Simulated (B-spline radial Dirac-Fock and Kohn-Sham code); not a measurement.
## Pa⁵⁺: non-radiative channels of the 2p3/2 vacancy

System: Pa⁵⁺, [Xe] 4f14 5d10 6s2 6p6, inside a Watson sphere of charge -5 and radius 1.8 Å (a model of the Madelung potential; inside it an electron's potential energy is raised by 40.0 eV).

Calculated with a B-spline atomic structure program, using independent-particle rates on relativistic LDA orbitals of the hole state (multipoles up to L = 3, Coulomb Auger matrix elements, transition energies from Dirac-Fock). Kinetic energies are configuration averages from the vacuum level; the two-hole energies are estimated from single-hole states.

```csv
transition,kinetic energy (eV),width (meV),share (%)
L3-M1M3,7072.5,138,3.0
L3-M2M3,7421.0,237,5.2
L3-M2M5,8149.1,92.7,2.0
L3-M3M3,8254.9,268,5.9
L3-M3M4,8818.8,304,6.7
L3-M3M5,8992.6,391,8.6
L3-M4M5,9545.6,829,18.3
L3-M5M5,9716.5,519,11.4
L3-M3N2,11240.6,56.7,1.2
L3-M3N3,11463.5,111,2.4
L3-M3N4,11721.8,68.4,1.5
L3-M3N5,11763.3,86.0,1.9
L3-M5N3,12199.4,69.0,1.5
L3-M4N5,12332.3,131,2.9
L3-M5N4,12458.3,160,3.5
L3-M5N5,12500.8,189,4.2
```

The listed channels hold 80 % of the non-radiative rate. Summed by principal shells, of 4.54 eV in all: LMM 63.7 %, LMN 27.1 %, LMO 4.9 %, LNN 2.7 %, LNO 1.0 %, LMP 0.4 %.
